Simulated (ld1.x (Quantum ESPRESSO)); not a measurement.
## LDA (PZ) TM dataset for polonium, fully relativistic all-electron reference.

Po, norm-conserving Troullier–Martins (Kleinman–Bylander form), made with ld1.x (Quantum ESPRESSO) 7.5 (LDA (PZ), fully relativistic). Core [Xe] 4f14, reference 5d10 6s2 6p3 (charge +1). Waves: 6s (bound): rc 1.55 bohr; 6p (bound): rc 1.65 bohr; 5d (bound): rc 1.90 bohr. Local part: all-electron potential smoothed inside 1.35 bohr (lloc = -1). Core correction: Bessel-smoothed model core inside 1.00 bohr.

Open shells are filled in proportion to 2j + 1 (rel_dist='average').

Calculated quality:

```json
{
 "Cutoffs needed": "90 Ry and 140 Ry (the cutoffs (Ry, on a coarse ladder) from which the occupation-weighted sum of valence levels, in a spherical-Bessel basis at the reference potential, stays within 10 and 1 mRy of its value at 400 Ry)",
 "Ghost test": "ghost states, extra bound levels that the all-electron valence spectrum of the same l lacks: s at -184.7 eV, p3/2 at -55.6 eV, p1/2 at -55.0 eV; a true bound ghost makes a file unfit for plane-wave use (spherical-Bessel basis up to 400 Ry, 20 bohr box)",
 "Largest excitation error": "-162 meV (all-electron minus pseudo) for 5d9 6s2 6p4, out of 7 test configurations"
}
```

Generation and tests took about 3.6 s on one core of a shared server CPU.
